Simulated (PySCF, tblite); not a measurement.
Isomers of C6H10FOP, one GFN2-xTB conformer each. Single-point energies are computed at PBE0/pcSseg-1 (PySCF, gas phase, no added dispersion term), electronic only.

Task: Rank them by PBE0/pcSseg-1 energy, lowest first (kJ/mol).
A. `CC(C)(C)[P@@]1(=O)C=C1F`
B. `[CH3:1][CH2:2][P@@:3]1(=[O:4])[CH2:5][CH:6]=[C:7]([F:8])[CH2:9]1` with C1–C2–P3–O4 51°, C2–P3–C5–C6 95°, P3–C5–C6–C7 10°, C6–C7–C9–P3 -10°, C2–P3–C9–C7 -96°

Result: B (0.0), A (199.6).

As drawn, the higher has a three-membered ring, which the lower lacks. GFN2-xTB itself gives, in the same order: 0.0, 229.5. Both levels put the same isomer lowest.

Task: Which frontier levels, dipoles and rotational constants go with these structures?

Result: 
```csv
SMILES,"HOMO (eV, PBE0/pcSseg-1)",LUMO (eV),dipole (D),"A, B, C (MHz)"
CC[P@@]1(=O)CC=C(F)C1,-7.47,0.19,2.99,"2288, 963.8, 856.1"
CC(C)(C)[P@@]1(=O)C=C1F,-7.83,-0.39,3.94,"2048, 1066, 929.8"
```

Task: What happens when harmonic zero-point energies from GFN2-xTB frequencies are added?

Result: 
```tsv
SMILES	ZPE (kJ/mol)	electronic (kJ/mol)	with ZPE (kJ/mol)
CC[P@@]1(=O)CC=C(F)C1	388.0	0.0	0.0
CC(C)(C)[P@@]1(=O)C=C1F	385.8	199.6	197.4
```

The zero-point energies span 2.2 kJ/mol. The order is unchanged.

Run times: of two of the runs behind this (PBE0/pcSseg-1 NMR shielding; inputs of 19 atoms), the shorter needed 39 s of wall time and the longer 1.9 min, on one thread (processor not recorded).
